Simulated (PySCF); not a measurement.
From one molecule to another.

First species: C3H9FOSi3.
SMILES: `O1[SiH2][Si](C)(C(F)=C)[SiH2]1`

Second species: C4H7FP2.
SMILES: `C1CC(F)=CP1P`

Levels: B3LYP/def2-SVPD for HOMO energy, LUMO energy, HOMO–LUMO gap and static isotropic polarisability; TDDFT B3LYP/def2-SVPD for lowest singlet excitation; TDA B3LYP/def2-SVPD for lowest triplet excitation (Tamm–Dancoff). Geometries: GFN2-xTB. Each structure is a single optimised conformer of the isolated species, non-relativistic unless stated; the electronic structure was computed with PySCF and density fitting.

Dipoles, sizes and rotational constants follow the conformer. The torsions of the flexible species, by atom-mapped SMILES:
- `[CH2:1]=[C:2]([F:3])[Si:4]1([CH3:5])[SiH2:6][O:7][SiH2:8]1`: C1–C2–Si4–C5 0°

The conformers of `FC1=CP(P)CC1` aren't listed.

(1) Which of the two has the higher LUMO energy, and by how much?

(2) Which of the two has the higher S1 energy, and by how much?

(3) Which has the higher HOMO–LUMO gap?

(4) Which has the higher T1 energy?

(5) Which of the two has the higher HOMO energy, and by how much?

(6) Which of the two has the higher static isotropic polarisability, and by how much?

Results:

(1) The second: -0.67 eV against -1.22 eV, a difference of 0.55 eV.

(2) The first: 5.10 eV against 4.71 eV, a difference of 0.39 eV.

(3) The first: 5.85 eV against 5.48 eV, a difference of 0.37 eV.

(4) The first: 4.12 eV against 3.81 eV, a difference of 0.31 eV.

(5) The second: -6.15 eV against -7.07 eV, a difference of 0.92 eV.

(6) The first: 123.6 au against 97.5 au, a difference of 26.1 au.

On the first: No computed singlet falls in the visible range (750 to 380 nm, 1.65 to 3.26 eV); S1 lies 1.84 eV above its blue end. S1 lies 0.75 eV below the HOMO–LUMO gap; its leading configuration is HOMO→LUMO, weight 0.97.

On the second: The polarisability is 14.44 Å³ as a volume (1 au = 0.148185 Å³), or 1.39 au for each of the 70 electrons. The 8 singlets span 4.71 to 6.55 eV, and their oscillator strengths add up to 0.37.

Run times: of two timed runs behind this (TDDFT B3LYP/def2-SVPD; inputs of 14 to 17 atoms), the shorter took 79 s of wall time and the longer 1.8 min, on one thread of Arm Neoverse N1 (where recorded). Some hosts were shared with other jobs.
